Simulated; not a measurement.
Results of a calculation; reference values are marked as such.
All-electron atom: Db V in [Rn] 5f14 6d1.

Level of theory: non-relativistic Kohn-Sham, r2SCAN, spin-unpolarised, spherical densities, point nucleus; meta-GGA in the generalised Kohn-Sham scheme; relativity is left out, which matters for an element this heavy (a radial shooting solver on a logarithmic mesh with Libxc functionals).

Energy parts (eV):
| part | energy |
|---|---|
| total | -955889.16 |
| kinetic | 955723.67 |
| electron-nucleus | -2264109.80 |
| Hartree | 367215.03 |
| exchange-correlation | -14718.06 |

Orbitals (lengths in bohr, moments of r in powers of bohr):
orbital  occ.  eigenvalue (eV)   <1/r>
1s          2        -132340.6   104.4
2s          2        -23643.59   24.92
2p          6        -22970.64   24.96
3s          2        -6261.797   9.937
3p          6        -5923.574   9.902
3d         10        -5292.104   9.862
4s          2        -1726.180   4.631
4p          6        -1561.993   4.557
4d         10        -1254.420   4.420
4f         14        -823.9748   4.224
5s          2        -422.4275   2.224
5p          6        -353.0482   2.138
5d         10        -228.5770   1.949
6s          2         -91.7753  0.9535
5f         14         -76.1018   1.546
6p          6         -71.0504  0.8636
6d          1         -39.4554  0.6668

The highest occupied level is 6d at -39.455 eV. The density falls to 0.001 e/bohr^3 at r = 3.26 bohr. Summed over all electrons, <r^2> = 46.66 bohr^2, which gives a Langevin (diamagnetic) susceptibility term of -37 x 10^-6 cm^3/mol.

The run behind this took 0.14 s on one thread (processor not recorded).
